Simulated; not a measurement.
Isolated molecules relaxed with PBE0-D4/def2-TZVP; ΔE leaves out vibrations. CCSD(T)/CBS adds triple-zeta CCSD(T) − MP2 to the extrapolated MP2 energy (def2 sets, frozen cores). Functionals use def2-TZVPP. One conformer a species, not always the lowest.

Consider the ligand exchange at the Si–C bond: `FC1([SiH3])N[SiH2]1` + `N[SiH](Cl)Cl` → `[SiH3]N[SiH](Cl)Cl` + `FC1N[SiH2]1`.

`FC1([SiH3])N[SiH2]1`:

Z-matrix (Å, degrees):
```
C
Si 1 1.880
N 1 1.431 2 120.7
F 1 1.398 2 110.4 3 -135.0
Si 1 1.863 2 123.4 3 72.9
H 2 1.487 1 107.3 3 -54.3
H 2 1.483 1 110.7 3 -174.2
H 2 1.489 1 110.4 3 64.2
H 3 1.007 1 124.3 2 -29.7
H 5 1.477 1 122.7 2 152.9
H 5 1.482 1 120.2 2 -4.0
```

`N[SiH](Cl)Cl`:

```xyz
7

N    -0.885   -0.570   -0.360
Si    0.407    0.247    0.365
Cl    2.034   -0.984    0.282
Cl    0.943    2.011   -0.545
H    -0.752   -1.084   -1.216
H    -1.821   -0.204   -0.284
H     0.074    0.584    1.758
```

`[SiH3]N[SiH](Cl)Cl`:

Z-matrix (Å, degrees):
```
Si
N 1 1.736
H 1 1.486 2 110.6
H 1 1.486 2 111.5 3 -120.4
H 1 1.483 2 106.7 3 119.8
Si 2 1.697 1 128.0 3 -126.1
H 2 1.012 1 116.2 3 59.2
Cl 6 2.049 2 112.6 1 -104.2
Cl 6 2.045 2 110.1 1 137.3
H 6 1.471 2 109.5 1 16.2
```

`FC1N[SiH2]1`:

Cartesian coordinates in Å:
```
F -1.220 1.392 -0.896
C -0.286 0.854 -0.035
N -0.680 -0.360 0.592
Si 0.669 -0.689 -0.397
H 0.098 1.661 0.590
H -1.032 -0.430 1.532
H 2.010 -0.893 0.202
H 0.442 -1.534 -1.588
```

```tsv
species	ωB97X-V energy (Eh)
`FC1([SiH3])N[SiH2]1`	-775.19624
`N[SiH](Cl)Cl`	-1266.45586
`[SiH3]N[SiH](Cl)Cl`	-1557.13463
`FC1N[SiH2]1`	-484.54076
```

Question: Work out ΔE.

Answer: ΔE = (-1557.13463) + (-484.54076) − (-775.19624) − (-1266.45586) = -0.02329 Eh = -61.1 kJ/mol. CCSD(T)/CBS gives -61.7 kJ/mol.

Largest T1 diagnostic among the species: 0.014.

From PBE to PBE0 (25 % exact exchange), in def2-TZVPP and without D4, ΔE moves by −6.7 kJ/mol. In def2-TZVPP, CCSD(T) changes the Hartree–Fock value by +14.3 kJ/mol (the triples alone add +2.8 kJ/mol) and MP2 changes it by +12.7 kJ/mol.

Wall times of runs on species here (7 to 11 atoms): PBE0-D4/def2-TZVPP single point (4 runs), 2.8 to 4.6 s each on 2 to 4 threads; wB97X-V/def2-TZVPP single point (4 runs), 6.5 to 11 s each on 2 to 4 threads; PBE0-D4/def2-TZVP relaxation (4 runs), 29 to 83 s each on 2 to 4 threads; PBE0-D4/def2-TZVP vibrational analysis (3 runs), 90 s to 2.9 min each on 2 to 4 threads; CCSD(T)/def2-TZVPP single point (4 runs), 4.2 s to 3 min each on 2 to 4 threads, plus one NVIDIA H100 GPU for one of the runs. They ran on AMD EPYC 7R13 or Arm Neoverse V1. The hosts and some GPUs were shared with other jobs. The program was a development build.
